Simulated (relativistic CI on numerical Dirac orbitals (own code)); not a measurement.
U LXXIII: q coefficients

These numbers are calculated, not measured: Dirac-Coulomb-Breit CI, orbitals from a KLI potential per configuration, derivatives by finite differences, unscaled Slater integrals, QED left out (own radial code, finite nucleus).

Configuration list (outside the closed core [Ne]): 3s2.3p6.3d2, 3s2.3p5.3d3, 3s2.3p4.3d4, 3s.3p6.3d3, 3s.3p5.3d4, 3s2.3p6.3d.4s, 3s2.3p6.3d.4p, 3s2.3p6.4s2. Levels of other configurations are missing.

With x = (α/α₀)² − 1 an excitation energy changes as ω = ω₀ + qx; K = 2q/ω₀ is the relative enhancement. Terms are leading LS components, so labels can repeat.

Lowest level 3s2.3p6.3d2 3F_2.

| Level | ω₀ (cm⁻¹) | q (cm⁻¹) |
| --- | --- | --- |
| 3s2.3p6.3d2 3P_0 | 262639 | 34550 |
| 3s2.3p6.3d2 3F_3 | 1649657 | 1.74e+06 |
| 3s2.3p6.3d2 3P_2 | 1760408 | 1.744e+06 |
| 3s2.3p6.3d2 1G_4 | 1797925 | 1.732e+06 |
| 3s2.3p6.3d2 3P_1 | 1821016 | 1.764e+06 |
| 3s2.3p5.3d3 3D°_2 | 3010787 | 284300 |
| 3s2.3p5.3d3 3P°_1 | 3083680 | 313600 |
| 3s2.3p5.3d3 3P°_0 | 3111615 | 300800 |
| 3s2.3p5.3d3 3F°_3 | 3118438 | 273300 |
| 3s2.3p6.3d2 3F_4 | 3383025 | 3.477e+06 |
| 3s2.3p6.3d2 1D_2 | 3478878 | 3.497e+06 |
| 3s2.3p6.3d2 1S_0 | 3732160 | 3.51e+06 |
| 3s2.3p5.3d3 5F°_3 | 4553549 | 2.006e+06 |

At this charge energies of transitions that change n are usually good to better than 1 %, and those within a shell (Δn = 0) to a few per cent.

**Question.** Which transition from the lowest level has the largest |K|?

**Answer.** 3s2.3p6.3d2 3F_3 at 1649657 cm⁻¹, K = 2.11.
